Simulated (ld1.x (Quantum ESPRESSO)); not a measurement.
## Debugging a pseudopotential input (samarium, ld1.x (Quantum ESPRESSO) 7.5)

Command:

```bash
ld1.x < Sm.in > Sm.out
```

Input:

```
&input
   title='Sm', zed=62., rel=1, dft='PBESOL', iswitch=3,
   config='[Xe] 4f5 5d1 6s2 6p0',
   nld=3, rlderiv=2.70, eminld=-5.0, emaxld=5.0, deld=0.02
 /
 &inputp
   pseudotype=1, tm=.true., lloc=1,
   nlcc=.true., rcore=1.10,
   file_pseudopw='Sm.pp', file_wfcaegen='ae.wfc', file_wfcncgen='nc.wfc'
 /
3
5S  1  0   2.00   0.00  2.50  2.50  0.0
5D  3  2   2.00   0.00  2.40  2.40  0.0
5P  2  1   6.00   0.00  1.45  1.45  0.0
 &test
   configts(1)='5s2 5p6 5d1 6s2 6p0'
 /
```

This is an input that runs to its end, with one change: occupation of 5D in the list raised by one against config. The unchanged file is no sound one. The potential misses its own reference levels by up to 1.6 eV, so it is not fit for use. ld1.x takes every shell without a wave as core, so the model core holds the 6s electrons as well and exchange and correlation see them twice. This cancels in the reference configuration, but the file is broken for other ones, and its errors say nothing about a proper core correction.

Task: How does the run end?

Result: The program refuses the input: "ld1_setup: mismatched all-electron/pseudo occupations".

```
Program LD1 v.7.5

 %%%%%%%%%%%%%%%%%%%%%%%%%%%%%%%%%%%%%%%%%%%%%%%%%%%%%%%%%%%%%%%%%%%%%%%%%%%%%%
     Error in routine ld1_setup (2):
     mismatched all-electron/pseudo occupations
 %%%%%%%%%%%%%%%%%%%%%%%%%%%%%%%%%%%%%%%%%%%%%%%%%%%%%%%%%%%%%%%%%%%%%%%%%%%%%%

     stopping ...
```
